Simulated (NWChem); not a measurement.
System meant: C4H12Al2Cl2; SMILES of its parts [Cl][Al]([CH3])[CH3].[CH3][Al]([CH3])[Cl]

Input file for NWChem:

```
start job
memory heap 200 mb stack 900 mb global 1100 mb
geometry units angstroms noautoz
  Al     0.000000     0.000000     1.655203
  Al     0.000000     0.000000    -1.655252
  Cl     1.663923    -0.001720    -0.000021
  C      0.001703     1.761931     2.503503
  H     -0.892748     1.897074     3.148021
  H      0.004240     2.581839     1.756486
  H      0.894604     1.894074     3.150776
  C     -0.001703    -1.761931     2.503503
  H     -0.894604    -1.894074     3.150776
  H      0.892748    -1.897074     3.148021
  H     -0.004240    -2.581839     1.756486
  Cl    -1.663923     0.001720    -0.000021
  C      0.001945     1.761935    -2.503541
  H     -0.890656     1.895911    -3.150852
  H      0.896699     1.895257    -3.148017
  H      0.001048     2.581838    -1.756515
  C     -0.001945    -1.761935    -2.503541
  H     -0.896699    -1.895257    -3.148017
  H     -0.001048    -2.581838    -1.756515
  H      0.890656    -1.895911    -3.150852
end
basis spherical
  * library def2-svp
end
dft
  xc xpbe96 cpbe96
  iterations 4
  semidirect filesize 400000000
  mulliken
end
task dft energy
```

End of the output:

```
    Atom       Charge   Shell Charges
 -----------   ------   -------------------------------------------------------
    1 Al  13    12.66   2.00  1.93  0.60  0.24  5.80  0.96  0.72  0.40
    2 Al  13    12.66   2.00  1.93  0.60  0.24  5.80  0.96  0.72  0.40
    3 Cl  17    16.95   2.00  1.95  1.05  0.75  5.82  2.27  3.10  0.01
    4 C    6     6.33   1.96  0.60  0.35  1.88  1.50  0.04
    5 H    1     0.95   0.62  0.27  0.07
    6 H    1     0.95   0.62  0.27  0.07
    7 H    1     0.95   0.62  0.27  0.07
    8 C    6     6.33   1.96  0.60  0.35  1.88  1.50  0.04
    9 H    1     0.95   0.62  0.27  0.07
   10 H    1     0.95   0.62  0.27  0.07
   11 H    1     0.95   0.62  0.27  0.07
   12 Cl  17    16.95   2.00  1.95  1.05  0.75  5.82  2.27  3.10  0.01
   13 C    6     6.33   1.96  0.60  0.35  1.88  1.50  0.04
   14 H    1     0.95   0.62  0.27  0.07
   15 H    1     0.95   0.62  0.27  0.07
   16 H    1     0.95   0.62  0.27  0.07
   17 C    6     6.33   1.96  0.60  0.35  1.88  1.50  0.04
   18 H    1     0.95   0.62  0.27  0.07
   19 H    1     0.95   0.62  0.27  0.07
   20 H    1     0.95   0.62  0.27  0.07

 center of mass
 --------------
 x =  -0.00000000 y =   0.00000000 z =   0.00000000

 moments of inertia (a.u.)
 ------------------
        2646.779190638504           0.000000000000           0.000000000000
           0.000000000000        1446.018444467019           0.000000000000
           0.000000000000           0.000000000000        2663.859317914857

     Multipole analysis of the density
     ---------------------------------

     L   x y z        total         alpha         beta         nuclear
     -   - - -        -----         -----         ----         -------
     0   0 0 0      0.000000    -48.000000    -48.000000     96.000000

     1   1 0 0     -0.000000     -0.000000     -0.000000     -0.000000
     1   0 1 0     -0.000000     -0.000000     -0.000000     -0.000000
     1   0 0 1      0.000000      0.000000      0.000000      0.000000

     2   2 0 0    -60.385317   -262.160508   -262.160508    463.935699
     2   1 1 0      0.000000      0.000000      0.000000      0.000000
     2   1 0 1     -0.000000     -0.000000     -0.000000      0.000000
     2   0 2 0    -56.283490   -587.636350   -587.636350   1118.989210
     2   0 1 1     -0.000000     -0.000000     -0.000000      0.000000
     2   0 0 2    -58.671501   -208.823020   -208.823020    358.974539

 ------------------------------------------------------------------------
 dft energy failed                                                                                  0
 ------------------------------------------------------------------------
 ------------------------------------------------------------------------
  current input line :
    34: task dft energy
 ------------------------------------------------------------------------
 ------------------------------------------------------------------------
 This type of error is most commonly associated with calculations not reaching convergence criteria
 ------------------------------------------------------------------------
 For more information see the NWChem manual at https://nwchemgit.github.io

0:dft energy failed:Received an Error in Communication
```

Q: What is wrong, and how is it mended?

A: Convergence was not reached. Cause: the SCF was allowed too few iterations. This input runs:
```
start job
memory heap 200 mb stack 900 mb global 1100 mb
geometry units angstroms noautoz
  Al     0.000000     0.000000     1.655203
  Al     0.000000     0.000000    -1.655252
  Cl     1.663923    -0.001720    -0.000021
  C      0.001703     1.761931     2.503503
  H     -0.892748     1.897074     3.148021
  H      0.004240     2.581839     1.756486
  H      0.894604     1.894074     3.150776
  C     -0.001703    -1.761931     2.503503
  H     -0.894604    -1.894074     3.150776
  H      0.892748    -1.897074     3.148021
  H     -0.004240    -2.581839     1.756486
  Cl    -1.663923     0.001720    -0.000021
  C      0.001945     1.761935    -2.503541
  H     -0.890656     1.895911    -3.150852
  H      0.896699     1.895257    -3.148017
  H      0.001048     2.581838    -1.756515
  C     -0.001945    -1.761935    -2.503541
  H     -0.896699    -1.895257    -3.148017
  H     -0.001048    -2.581838    -1.756515
  H      0.890656    -1.895911    -3.150852
end
basis spherical
  Al library def2-svp
  Cl library def2-svp
  C library def2-svp
  H library def2-svp
end
dft
  xc xpbe96 cpbe96
  iterations 150
  semidirect filesize 400000000
  mulliken
end
task dft energy
```
It converges to -1563.67184 Ha (PBE/def2-SVP).
